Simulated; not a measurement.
Ideal-gas functions of H₅NOSSn, SMILES `[NH2][SnH]([OH])[SH]` at 500 K and 1 bar, from a frequency run at PBE0-D4/def2-TZVP.

Molar mass 185.82 g/mol, point group C1 (symmetry number 1), electronic degeneracy 1, moments of inertia 113.237, 227.229, 282.297 u Å². Harmonic wavenumbers (cm⁻¹, unscaled): 69, 89, 154, 156, 172, 237, 349, 529, 556, 561, 631, 656, 693, 842, 872, 1560, 1964, 2711, 3546, 3646, 3889.

Use S(trans) = R[1.5 ln M + 2.5 ln T − 1.1517]; rotational temperatures θ = 24.2544 K / I; S(rot) = R[ln(√π/σ · √(T³/θAθBθC)) + 1.5]; for each mode x = 1.438777 ν̃/T, S = R[x/(eˣ − 1) − ln(1 − e⁻ˣ)] and H = RT x/(eˣ − 1); 1 cm⁻¹ = 0.0119627 kJ/mol; R = 8.31446 J/(mol·K).

Question: By hand: the entropy, in J/(mol·K).

Answer: Translation 184.8. Rotation: θ = 0.2142, 0.1067, 0.0859 K, giving 120.6. Vibration, mode by mode: 21.77, 19.66, 15.15, 15.04, 14.25, 11.66, 8.62, 5.58, 5.24, 5.18, 4.41, 4.17, 3.83, 2.73, 2.55, 0.52, 0.19, 0.03, 0.00, 0.00, 0.00, in all 140.6. Electronic 0.0. Sum 446.0 J/(mol·K).

Question: By hand: H − E and G − E in kJ/mol, counted from the electronic energy.

Answer: Zero-point energy ½ × 23882 × 0.0119627 = 142.8; thermal vibration 34.0; translation, rotation and pV give 4 RT = 16.6. H − E = 193.4 kJ/mol, and G − E = 193.4 − 500 × 446.0/1000 = -29.6 kJ/mol.

Vibration gives 32 % of the entropy, 41.4 J/(mol·K) of it from the modes under 150 cm⁻¹: soft modes count most, and the harmonic formula is weakest for them. The sum counts one conformer and one mirror image; others add a mixing term.

Wall times of runs on this molecule (9 atoms): PBE0-D4/def2-TZVP vibrational analysis, 97 s; PBE0-D4/def2-TZVP relaxation, 2.1 min. They ran on 4 threads of Arm Neoverse V2. The hosts were shared, so the times are rough. The program was a development build.
